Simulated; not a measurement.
Start from `CB[NH][AlH2]` and change one atom or group to get `CBNC=[Se]`.

PBE0-D4/def2-TZVP geometries, multiplicity 1. Each molecule was computed in one conformer, which needn't be the lowest.

Scalar relativity is left out up to krypton.

```json
{"property": "LUMO energy (B3LYP/def2-TZVPP) / eV", "`CB[NH][AlH2]`": "-0.52"}
{"property": "size of the dipole moment (PBE/def2-TZVPP) / D", "`CB[NH][AlH2]`": "2.03"}
{"property": "LUMO energy (ωB97M-V/def2-TZVPP) / eV", "`CB[NH][AlH2]`": "1.19"}
{"property": "HOMO–LUMO gap (ωB97M-V/def2-TZVPP) / eV", "`CB[NH][AlH2]`": "11.11"}
{"property": "HOMO energy (PBE0/def2-TZVPP) / eV", "`CB[NH][AlH2]`": "-7.69"}
{"property": "HOMO–LUMO gap (B3LYP/def2-TZVPP) / eV", "`CB[NH][AlH2]`": "6.99"}
```

Task: Give the same properties after the change, and the shifts. (Estimate.)

Result: the program gave:
```json
{"property": "LUMO energy (B3LYP/def2-TZVPP) / eV", "`CBNC=[Se]`": "-2.39", "shift": "-1.87"}
{"property": "size of the dipole moment (PBE/def2-TZVPP) / D", "`CBNC=[Se]`": "2.58", "shift": "0.55"}
{"property": "LUMO energy (ωB97M-V/def2-TZVPP) / eV", "`CBNC=[Se]`": "-0.22", "shift": "-1.41"}
{"property": "HOMO–LUMO gap (ωB97M-V/def2-TZVPP) / eV", "`CBNC=[Se]`": "8.19", "shift": "-2.92"}
{"property": "HOMO energy (PBE0/def2-TZVPP) / eV", "`CBNC=[Se]`": "-6.26", "shift": "1.43"}
{"property": "HOMO–LUMO gap (B3LYP/def2-TZVPP) / eV", "`CBNC=[Se]`": "3.64", "shift": "-3.35"}
```

With PBE0 the HOMO rises by 1.43 eV and the LUMO falls by 1.90 eV, so the gap narrows by about 3.33 eV. PBE moves the HOMO by 1.29 eV and ωB97M-V by 1.51 eV. Dipoles are sizes alone; their direction can turn.

B3LYP here is the variant with VWN-RPA as its local correlation; programs differ in this.

Spin–orbit coupling is left out; it splits and shifts lone-pair levels of the heavy atoms by tenths of an eV.

Positive LUMOs are unbound, so they and the gaps depend on the basis.

Wall times of runs on species here (11 atoms): PBE0-D4/def2-TZVPP single point (2 runs), 3 to 3.6 s each; wB97M-V/def2-TZVPP single point (2 runs), 12 to 15 s each; B97M-V/def2-TZVPP single point (2 runs), 13 to 22 s each; PBE0-D4/def2-TZVP relaxation (2 runs), 29 to 37 s each; PBE0-D4/def2-TZVP vibrational analysis (2 runs), 2.8 to 7.5 min each. They ran on 2 to 4 threads of Arm Neoverse V2 (where recorded). Some hosts were shared, so the times are rough. The program was a development build.
